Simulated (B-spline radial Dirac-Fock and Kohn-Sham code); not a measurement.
Magnetic form factor of the 5d shell of U¹⁷⁺

System: U¹⁷⁺ in the configuration [Xe] 4f14 5d7.

Model: Dirac-Fock densities. Program: a radial atomic solver. ⟨j_K⟩ is the integral of the 5d radial density with the spherical Bessel function j_K(4πsr), s = sin θ/λ.

```
s (Å⁻¹)     ⟨j0⟩     ⟨j2⟩    ⟨j4⟩
      0   1.0000   0.0000  0.0000
   0.08   0.9654   0.0138  0.0001
    0.1   0.9463   0.0212  0.0002
   0.13   0.9108   0.0351  0.0004
   0.16   0.8675   0.0516  0.0010
    0.2   0.7997   0.0769  0.0023
   0.24   0.7228   0.1045  0.0046
    0.3   0.5972   0.1465  0.0103
   0.37   0.4469   0.1908  0.0210
   0.46   0.2691   0.2302  0.0410
   0.58   0.0908   0.2418  0.0747
   0.72  -0.0159   0.2017  0.1117
   0.89  -0.0335   0.1164  0.1332
    1.1   0.0110   0.0276  0.1157
   1.37   0.0480  -0.0110  0.0580
```

Radial moments of the shell: ⟨r²⟩ = 0.7452, ⟨r⁴⟩ = 0.7873, ⟨r⁶⟩ = 1.094 in powers of bohr.

Values without a named source are computed, but for edge energies of neutral atoms, which are taken from tables.
